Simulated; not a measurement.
Reactions of BClH7NSi2, SMILES `BN([SiH3])[SiH2]Cl`.

Gas-phase electronic energies from the program, PBE0-D4/def2-TZVP geometries. CCSD(T)/CBS is the MP2 limit (def2-TZVPP, def2-QZVPP) plus CCSD(T) − MP2 in def2-TZVPP, frozen cores. This one scheme is used for every species. Functionals use def2-TZVPP. def2 core potentials past Kr. For Br, Ga, I, Te outer-core shells are correlated without core-valence functions, which leaves a few kJ/mol of doubt a bond. Scalar relativity is left out up to krypton. Each species was taken in one conformer, which may not be the lowest. Close contacts that the SMILES don't draw, and that count in the energies: O···B 1.66 Å in `BC(O)O`; B···O 1.72 Å in `BOC(B)O`.

```tsv
reaction	PBE0-D4 (kJ/mol)
`BN([SiH3])[SiH2]Cl` + `OB(O)[TeH]` → `OB(O)[Te][SiH3]` + `BN[SiH2]Cl`	-36
`BN([SiH3])[SiH2]Cl` + `O[SiH](O)F` → `BO[SiH](O)F` + `[SiH3]N[SiH2]Cl`	-7
`BN([SiH3])[SiH2]Cl` + `[OH][GaH][Br]` → `[SiH3][O][GaH][Br]` + `BN[SiH2]Cl`	-55
`BN([SiH3])[SiH2]Cl` + H₂S → `S[SiH2]Cl` + `BN[SiH3]`	-15
`BN([SiH3])[SiH2]Cl` + `NB(O)Cl` → `NB(Cl)O[SiH3]` + `BN[SiH2]Cl`	-37
`BN([SiH3])[SiH2]Cl` + `S[SiH2]Cl` → `Cl[SiH2]S[SiH2]Cl` + `BN[SiH3]`	-21
`BN([SiH3])[SiH2]Cl` + HI → `Cl[SiH2]I` + `BN[SiH3]`	-36
`BN([SiH3])[SiH2]Cl` + H–F → `BN([SiH3])[SiH2]F` + HCl	-34
`BN([SiH3])[SiH2]Cl` + `BC(O)O` → `BOC(B)O` + `[SiH3]N[SiH2]Cl`	3
`BN([SiH3])[SiH2]Cl` + `CN[SiH2]F` → `BN(C)[SiH2]F` + `[SiH3]N[SiH2]Cl`	-15
```

Q: Give the CCSD(T)/CBS values in the same order. (Best estimate.)

A: Computed: -27, -9, -57, -6, -40, -13, -31, -40, 0, -16 kJ/mol.

Largest T1 diagnostic: 0.014, for `BOC(B)O`.

Wall-clock times of runs on species here (2 to 12 atoms): PBE0-D4/def2-TZVPP single point (24 runs), 0.15 to 8 s each; PBE0-D4/def2-TZVP vibrational analysis (21 runs), 1.2 s to 3.2 min each. They ran on 2 to 4 threads of various AMD EPYC, Arm Neoverse and Intel Xeon processors (where recorded). Some hosts were shared, and the program was a development build.
